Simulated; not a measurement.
Species: Ac. Configuration: [Rn] 6d1 7s2 (the NIST ground configuration).

Method: scalar-relativistic Kohn-Sham, LDA (Slater exchange, VWN5 correlation), spin-polarised, spherical densities, point nucleus; open shells are filled with parallel spins first (spin-orbit coupling, left out, can overturn this in heavy ions); hard spherical wall at 10 bohr; computed with a radial shooting solver on a logarithmic mesh with Libxc functionals.

Energy parts (hartree):
total: -25690.8483
kinetic: 29843.2533
electron-nucleus: -64738.0413
Hartree: 9635.8194
exchange-correlation: -431.8797

Orbitals (lengths in bohr, moments of r in powers of bohr; <r^-3> diverges for s and p1/2; r(90%) holds 90 % of the orbital's charge):
orbital	occ.	eigenvalue (hartree)	r(90%)	<r^-3>
1s down	1	-3933.786	0.0264	-
1s up	1	-3933.786	0.0264	-
2s up	1	-726.2440	0.0939	-
2s down	1	-726.2437	0.0939	-
2p up	3	-609.8117	0.0910	41300
2p down	3	-609.8114	0.0910	41300
3s up	1	-181.0816	0.228	-
3s down	1	-181.0814	0.228	-
3p up	3	-148.4952	0.238	9888
3p down	3	-148.4950	0.238	9888
3d up	5	-118.8067	0.223	1131
3d down	5	-118.8064	0.223	1131
4s up	1	-44.95458	0.483	-
4s down	1	-44.95425	0.483	-
4p up	3	-34.29951	0.524	2553
4p down	3	-34.29918	0.524	2553
4d up	5	-23.10607	0.559	263.9
4d down	5	-23.10569	0.559	263.9
4f up	7	-11.05466	0.590	57.70
4f down	7	-11.05425	0.590	57.70
5s up	1	-9.65194	1.01	-
5s down	1	-9.65086	1.01	-
5p up	3	-6.42662	1.15	575.6
5p down	3	-6.42555	1.15	575.6
5d up	5	-2.93831	1.41	46.76
5d down	5	-2.93712	1.40	46.77
6s up	1	-1.49450	2.27	-
6s down	1	-1.48902	2.27	-
6p up	3	-0.74063	2.87	89.18
6p down	3	-0.73083	2.85	90.18
7s up	1	-0.14945	6.05	-
7s down	1	-0.13705	6.14	-
6d up	1	-0.08660	5.35	2.949
6d down	0	-0.07266	5.46	2.914
7p up	0	-0.03280	7.29	9.693
7p down	0	-0.02494	7.36	9.094
7d up	0	0.11486	8.23	1.504
7d down	0	0.12008	8.24	1.552

The highest occupied level is 6d up at -2.357 eV. Spin moment in Bohr magnetons: 1. The pressure on the wall is 0.0831 GPa. Summed over all electrons, <r^2> = 107.2 bohr^2, which gives a Langevin (diamagnetic) susceptibility term of -84.9 x 10^-6 cm^3/mol.

The calculation behind this took 0.29 s (wall time) on one thread (processor not recorded).
